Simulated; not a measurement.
Correlation energies from several functionals, in hartree. Species: Mg2+ [Ne]; Po+ [Hg] 6p3; Ra2+ [Rn]. Method: non-relativistic Kohn-Sham, PBE, spin-polarised, spherical densities, point nucleus; computed with a radial shooting solver on a logarithmic mesh with Libxc functionals. Every spin shell is full or empty, so the densities are truly spherical. Functionals are evaluated on that one density, not self-consistently.

| functional | Mg2+ | Po+ | Ra2+ |
|---|---|---|---|
| PW92 | -0.81757 | -8.6982 | -9.1254 |
| VWN5 | -0.82176 | -8.7337 | -9.1615 |
| PZ | -0.81459 | -8.7045 | -9.1364 |
| Wigner | -0.52803 | -4.4286 | -4.6659 |
| Chachiyo | -0.80223 | -8.6036 | -9.0294 |
| PBEsol | -0.44008 | -5.7401 | -6.0316 |
| LYP | -0.41156 | -4.5050 | -4.7184 |
| P86 | -0.41787 | -5.7647 | -6.0623 |
| PW91 | -0.41169 | -5.5039 | -5.7867 |
| AM05 | -0.73706 | -8.2058 | -8.6126 |
| OP (B88) | -0.41217 | -4.4149 | -4.6355 |
| revTPSS | -0.38676 | -5.1690 | -5.4366 |
| SCAN | -0.36468 | -5.1588 | -5.4160 |
| r2SCAN | -0.36766 | -5.1772 | -5.4371 |
| B95 | -0.43463 | -6.3715 | -6.7282 |

Cost: 3 timed runs behind this took 0.18 to 0.5 s of wall time each, on one thread (processor not recorded).
